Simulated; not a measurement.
C2H6O2, charge -1, doublet, at the geometry of the source list (a state made from the parent by changing its charge; the spin is typed, not shown lowest) (a gas-phase anion, which may not be bound at this level); the program with PBE0/def2-SVP.

Input for the program:
Input:
```yaml
crystal:
  periodic: [false, false, false]
  atoms:
    - {symbol: O, position_ang: [1.30260000, -0.68770000, 0.16370000]}
    - {symbol: C, position_ang: [0.54770000, 0.48680000, -0.07300000]}
    - {symbol: C, position_ang: [-0.89320000, 0.05090000, -0.34010000]}
    - {symbol: O, position_ang: [-1.44480000, -0.61330000, 0.76470000]}
    - {symbol: H, position_ang: [2.21430000, -0.44810000, 0.34940000]}
    - {symbol: H, position_ang: [0.57520000, 1.14410000, 0.80610000]}
    - {symbol: H, position_ang: [0.93500000, 1.03380000, -0.94260000]}
    - {symbol: H, position_ang: [-1.51960000, 0.92540000, -0.52550000]}
    - {symbol: H, position_ang: [-0.90580000, -0.59780000, -1.22740000]}
    - {symbol: H, position_ang: [-0.81140000, -1.29420000, 1.02450000]}
basis:
  gaussian:
    orbitals: def2-SVP
hamiltonian:
  xc: pbe0
total_charge: -1
magnetization: {spin_polarized: true, initial_magnetization: 1}
accuracy: high
```

The log (banner, timings and long lists left out):

```
Functional definition: PBE0
2096 factors; integrals over basis functions are off by at most 3.6e-9 eV
mean field evaluation 1: about -6249.1348 eV, gradient 1.6e1 eV
mean field evaluation 2: about -6249.4233 eV, gradient 1.5e1 eV
mean field evaluation 4: about -6250.2393 eV, gradient 9.4e-1 eV
mean field evaluation 8: about -6250.5864 eV, gradient 2.0e-1 eV
mean field evaluation 16: about -6250.5870 eV, gradient 2.9e-3 eV
mean field evaluation 32: about -6250.5870 eV, gradient 2.8e-7 eV
mean field -6250.58696093 eV, -229.7048340142 hartree, gradient 9.8e-8 eV, S^2 0.751120; 2 other end points of the search recorded, 0 dependent functions left out
reference -6250.58696365 eV, -229.7048341141 hartree; 18, 17 occupied and 68, 69 virtual orbitals, 2096 factors
Total energy: -6250.58696365 eV, -229.7048341141 hartree
```
